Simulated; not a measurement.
These are the eigenvalues of the occupied orbitals of an atom or ion with whole-number occupations (hartree). Method: scalar-relativistic Kohn-Sham, PBEsol, spin-unpolarised, spherical densities, finite nucleus; Fermi nuclear charge, rms radius of each element as measured or else 0.836 A^(1/3) + 0.57 fm; computed with a radial shooting solver on a logarithmic mesh with Libxc functionals.

orbital  eigenvalue
1s        -4372.681
2s        -821.1314
2p        -680.2381
3s        -208.1103
3p        -169.0808
3d        -135.6390
4s        -53.39619
4p        -40.64349
4d        -27.96119
4f        -14.58651
5s        -11.95837
5p         -7.98616
5d         -3.84542
6s         -1.83400
6p         -0.88296
7s         -0.15912
5f         -0.15828
6d         -0.08430

Which element is it, and in what charge state? The configuration may be excited.

Answer. Z = 93, neptunium, charge 0: Np in [Rn] 5f4 6d1 7s2. The list shows which subshells hold electrons but not how many an open one holds; the 1s level, -4372.7 hartree, gives Z - s = 93.5 by -(Z - s)^2/2, which with screening and relativity narrows Z to a few neighbours, and the depths of the outer levels then fix element, charge and occupations together.

Timing: the run behind this needed 0.18 s on one thread (processor not recorded).
